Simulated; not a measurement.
All-electron atom: the radium ion Ra44+ in [Kr] 4d8.

All-electron calculation, non-relativistic Kohn-Sham, TPSS, spin-polarised, spherical densities, point nucleus; open shells are filled with parallel spins first (spin-orbit coupling, left out, can overturn this in heavy ions); meta-GGA in the generalised Kohn-Sham scheme; relativity is left out, which matters for an element this heavy. Program: a radial shooting solver on a logarithmic mesh with Libxc functionals.

Energy parts (hartree):
part                       energy
total                 -21851.2507
kinetic                21848.6571
electron-nucleus      -48393.4800
Hartree                 5016.4441
exchange-correlation    -322.8719

Orbitals (lengths in bohr, moments of r in powers of bohr):
orbital  occ.  eigenvalue (hartree)  <1/r>
1s up       1             -3439.907  87.46
1s down     1             -3439.907  87.46
2s up       1             -651.0810  20.69
2s down     1             -650.9744  20.69
2p up       3             -631.1359  20.73
2p down     3             -631.0569  20.73
3s up       1             -214.4289  8.212
3s down     1             -214.3927  8.215
3p up       3             -205.0610  8.165
3p down     3             -205.0184  8.166
3d up       5             -187.7954  8.085
3d down     5             -187.7124  8.084
4s up       1             -97.36277  4.038
4s down     1             -97.15031  4.034
4p up       3             -93.07628  3.983
4p down     3             -92.85959  3.978
4d up       5             -85.38484  3.877
4d down     3             -85.16020  3.875
5s up       0             -55.19252  2.331
5s down     0             -55.11133  2.328
5p up       0             -53.12398  2.296
5p down     0             -53.04303  2.293

The highest occupied level is 4d down at -2317.3 eV. Spin moment in Bohr magnetons: 2. Virial ratio -V/T = 2.00012. Summed over all electrons, <r^2> = 2.734 bohr^2, which gives a Langevin (diamagnetic) susceptibility term of -2.17 x 10^-6 cm^3/mol. The electron density at the nucleus is 4.914e+05 e/bohr^3. For comparison, the ionisation energy in NIST's Atomic Spectra Database is 2338 eV (theoretical). In exact Kohn-Sham theory the highest level is minus the ionisation energy, but local and semilocal functionals leave it too shallow, through self-interaction and a potential that decays too fast; potentials with the right tail come closer. The density falls to 0.001 e/bohr^3 at r = 0.96 bohr. The spin density at the nucleus is -2.892 e/bohr^3 (1s -0.045, 2s -4.708, 3s -3.404, 4s 5.265).

Run time: the run behind this needed 0.15 s on one thread (processor not recorded).
